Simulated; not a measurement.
Reading a saddle point

A first-order saddle point of ZnH₃ClO, closed shell, PBE0-D4/def2-TZVP, with one imaginary mode of 1233i cm⁻¹:

| atom | x (Å) | y (Å) | z (Å) |
| --- | --- | --- | --- |
| Zn1 | -0.5013 | 0.2705 | -0.5894 |
| O2 | 0.0959 | -0.5417 | 1.0634 |
| Cl3 | -1.8925 | 0.3835 | -2.1667 |
| H4 | 0.9341 | 0.3154 | 0.5646 |
| H5 | 1.0848 | 1.0449 | -0.0912 |
| H6 | 0.2791 | -1.4726 | 1.2193 |

Basis: def2-TZVPP and def2-QZVPP; cores frozen in the correlated methods. The 3s and 3p shells of Cu and Zn are frozen; filled d shells are correlated. Extrapolation: Hartree–Fock as exp(−7.88 √X), correlation as X^−2.97.

Question: Which contacts change along the imaginary mode, and what lies on either side? (Judge from chemistry; the calculation decides.)

Answer: The calculation gives: The step is ZnHClO ([OH][Zn][Cl]) + H₂ → ZnHCl ([Cl][ZnH]) + H₂O (still joined by a long Zn–O bond), with the molecules in contact on both sides. Shortening one way: Zn1–H5, O2–H4; lengthening the same way: Zn1–O2, H4–H5.
| pair | one side (Å) | saddle (Å) | other side (Å) |
| --- | --- | --- | --- |
| Zn1–H5 | 2.57 | 1.83 | 1.54 |
| O2–H4 | 2.59 | 1.30 | 0.96 |
| Zn1–O2 | 1.77 | 1.94 | 2.21 |
| H4–H5 | 0.75 | 0.99 | 3.49 |

Question: Which side is lower, and how far does the saddle lie above each? (To be estimated.)

Answer: By the calculation: The side with Zn1–H5, O2–H4 short is lower by 7.31 kcal/mol; the saddle lies 32.36 kcal/mol above it and 25.05 kcal/mol above the other (CCSD(T) at an estimated basis limit (MP2 extrapolated from triple and quadruple zeta, plus CCSD(T) − MP2 in triple zeta); electronic energies).

T1 diagnostic: at most 0.016.

Labels in which every atom is bracketed show which atoms are joined, not bond orders.

For scale, one of the runs: CCSD(T)/def2-TZVPP, 179 basis functions (an equivalent command: `dft run in.yaml --threads 4`). Hardware: 4 CPU threads, shared host. Wall time 26 s; peak host memory 1.6 GiB.
